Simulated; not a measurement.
Species: phosphorus atom, P (charge 0, quartet).

Property: electron affinity (to the triplet state of charge -1; a negative value means that the extra electron is unbound and the number depends on the basis; each state is the SCF solution reached for its spin), in eV. Valence correlation only, unless marked. Open shells are spin-unrestricted. Spin-orbit coupling is left out. Non-relativistic. Anions need diffuse functions: aug- sets have them; def2-D sets add few. CBS marks a two-point X^-3 extrapolation of the correlation energy; Hartree-Fock from the larger set.

Measured: 0.75 eV (pymatgen's periodic table); it holds spin-orbit, relativistic and core-correlation effects that the calculations lack.

```tsv
level	program	electron affinity (eV)	error against measurement
HF/def2-SVPD	unnamed code	-1.31	-2.06
HF/def2-QZVPPD	unnamed code	-0.46	-1.21
wB97M-V/def2-TZVPD	unnamed code	0.44	-0.31
B2PLYP/def2-TZVPD	unnamed code	0.37	-0.38
MP2/def2-SVPD	unnamed code	-0.87	-1.62
MP2/aug-cc-pV(T+d)Z	unnamed code	0.47	-0.28
MP2/aug-cc-pVTZ	unnamed code	0.47	-0.28
MP2/def2-TZVPPD	unnamed code	0.08	-0.67
MP2/aug-cc-pV(Q+d)Z	unnamed code	0.54	-0.21
MP2/def2-QZVPPD	unnamed code	0.35	-0.40
SCS-MP2/aug-cc-pV(D+d)Z	unnamed code	0.30	-0.45
SCS-MP2/def2-TZVPPD	unnamed code	0.15	-0.60
CCSD/aug-cc-pVDZ	unnamed code	0.31	-0.44
CCSD(T)/aug-cc-pVQZ	unnamed code	0.69	-0.06
CCSD(T)/CBS(aug-cc-pV(T+d)Z,aug-cc-pV(Q+d)Z)	unnamed code	0.74	-0.01
```

The program is an electronic-structure code.
